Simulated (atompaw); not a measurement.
# u(r) = r·R(r): atom against pseudo-atom (Am)

Columns: radius, all-electron u(r) and pseudo u(r) of the 6s shell (level -50.89 eV) of americium in the configuration [Xe] 4f14 5d10 5f7 6s2 6p6 6d0 7s2 7p0; PBEsol, scalar-relativistic, PAW (atompaw) scheme, atompaw 4.2.0.5.

```
r (bohr)  all-electron  pseudo
   0.113       -0.2695  0.1626
   0.227        0.3902  0.3237
   0.340       -0.0054  0.4773
   0.454       -0.5092  0.6228
   0.567       -0.5205  0.7539
   0.681       -0.1867  0.8690
   0.794        0.2355  0.9621
   0.908        0.6009  1.0312
   1.021        0.8494  1.0720
   1.135        0.9861  1.0836
   1.248        1.0306  1.0656
   1.362        1.0107  1.0197
   1.475        0.9498  0.9512
   1.588        0.8660  0.8661
   1.702        0.7712  0.7712
   1.815        0.6759  0.6759
   1.929        0.5837  0.5837
   2.042        0.4995  0.4995
   2.156        0.4232  0.4232
   2.269        0.3566  0.3566
   2.383        0.2983  0.2983
   2.496        0.2487  0.2487
   2.610        0.2062  0.2062
   2.723        0.1707  0.1707
   2.837        0.1407  0.1407
   2.950        0.1158  0.1158
```

(1) How many radial nodes do the two functions have?

(2) At about which radius was the pseudo-wave matched?

(3) Is the pseudo-wave norm-conserving?

## Answers

(1) The all-electron 6s function has n − l − 1 = 5 (the table is too coarse to show those close to the nucleus); the pseudo-wave has 0, since the states of the same l below it are removed with the core.

(2) 1.70 bohr, where the columns begin to agree (steps of 0.11 bohr).

(3) No, it belongs to a PAW set: the norm inside the radius is not constrained, and the difference is carried by the augmentation charge.

Run time: the atompaw run behind this took 11 s of wall time on one thread (processor not recorded).
